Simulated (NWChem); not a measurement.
System: C$_{2}$H$_{10}$Ga$_{2}$O$_{2}$; SMILES of its parts C[O][GaH2].[O]([GaH2])C

Here is an NWChem input.

```
start job
memory heap 200 mb stack 900 mb global 1100 mb
geometry units angstroms noautoz
  Ga     0.000817    -1.508892    -0.044924
  Ga    -0.000817     1.508892    -0.044924
  O      1.232262     0.000679     0.008303
  C      2.628619     0.001471     0.141886
  H      2.965493    -0.888126     0.700245
  H      3.128516     0.003074    -0.842705
  H      2.964295     0.889954     0.702731
  H      0.001283    -2.258842     1.336050
  H      0.001174    -2.171817    -1.468321
  O     -1.232262    -0.000679     0.008303
  C     -2.628619    -0.001471     0.141886
  H     -2.965493     0.888126     0.700245
  H     -3.128516    -0.003074    -0.842705
  H     -2.964295    -0.889954     0.702731
  H     -0.001283     2.258842     1.336050
  H     -0.001174     2.171817    -1.468321
end
basis spherical
  Ga library 6-31g*
  O library 6-31g*
  C library 6-31g*
  H library 6-31g*
end
dft
  xc xcamb88 1.00 lyp 0.81 vwn_5 0.19 hfexch 1.00
  cam 0.33 cam_alpha 0.19 cam_beta 0.46
  iterations 150
  mulliken
end
task dft energy
```

The geometry was optimised at PBE0/def2-SVP. Not confirmed as a minimum by frequencies.

**Question.** Give the results of this calculation. (CAM-B3LYP/6-31G* (spherical d).) Quantities: energy (Ha); highest occupied level (eV); orbital gap (eV); dipole (D).

**Answer.** 
```json
{
 "energy (Ha)": "-4082.01",
 "highest occupied level (eV)": "-8.71",
 "orbital gap (eV)": "9.25",
 "dipole (D)": "0.35"
}
```
